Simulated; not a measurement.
Two structures of CH7ClOSi, singlet, reached by relaxing down either side of one saddle point (PBE0-D4/def2-TZVP). Energies are electronic, without zero-point energy. Computed with an electronic-structure code (basis: def2-TZVPP and def2-QZVPP); correlated methods freeze the cores. Extrapolation: Hartree–Fock as exp(−7.88 √X), correlation as X^−2.97. First:

```
11
angstrom
Si 1.5052 -0.0614 -0.5988
Cl 2.7844 0.7232 0.8072
O -0.0109 -0.1596 -0.0165
C -0.7849 0.9529 0.3840
H 1.9290 -1.4387 -0.9095
H 1.5710 0.8488 -1.7669
H -1.6917 -2.0835 0.2565
H -2.3008 -2.5024 0.3673
H -0.8227 1.7163 -0.4006
H -0.3799 1.4011 1.2957
H -1.7987 0.6033 0.5819
```

Second:

```
atom    x (Å)    y (Å)    z (Å)
 Si1   0.5577  -0.2758  -0.4761
 Cl2   2.7808  -2.5347   1.7509
  O3  -0.7401   0.4948  -1.1114
  C4  -1.5738   1.3438  -0.3556
  H5   1.1920  -1.0366  -1.5733
  H6   1.5116   0.6837   0.1424
  H7   1.5704  -2.1802   1.5090
  H8   0.1202  -1.2216   0.6013
  H9  -1.0061   2.1644   0.0980
 H10  -2.0894   0.7931   0.4394
 H11  -2.3233   1.7690  -1.0245
```

Task: Which bonds change from the first to the second?

Result: CH₅ClOSi ([CH3][O][SiH2][Cl]) + H₂ → CH₆OSi ([CH3][O][SiH3]) + HCl; bonds formed: Si1–H8, Cl2–H7; bonds broken: Si1–Cl2, H7–H8.

Task: Give the saddle point's structure and its height above each. (To be estimated.)

Result: The calculation gives: 221.3 kJ/mol above the first and 129.1 kJ/mol above the second (CCSD(T) at an estimated basis limit (MP2 extrapolated from triple and quadruple zeta, plus CCSD(T) − MP2 in triple zeta)).
```
11
angstrom
Si 0.8515 -0.4099 -0.3266
Cl 2.3908 -1.8221 1.0343
O -0.5508 0.1949 -0.9382
C -1.3588 1.1313 -0.2643
H 1.3145 -1.2135 -1.4591
H 1.5254 0.7262 0.3238
H 0.6944 -1.5470 1.0669
H -0.1133 -1.2138 0.8369
H -0.7577 1.9054 0.2280
H -1.9814 0.6392 0.4916
H -2.0146 1.6092 -0.9932
```

The T1 diagnostic stays at or below 0.013.

Labels in which every atom is bracketed show which atoms are joined, not bond orders.

For scale, one of the runs: CCSD(T)/def2-TZVPP, 244 basis functions, launched by `dft run in.yaml --threads 4 --pin off --events-out ev --progress --plain --max-ram 9574MiB`. Hardware: 4 CPU threads of an AMD EPYC 7R43, shared host. Wall time 2.2 min; peak host memory 4.7 GiB.
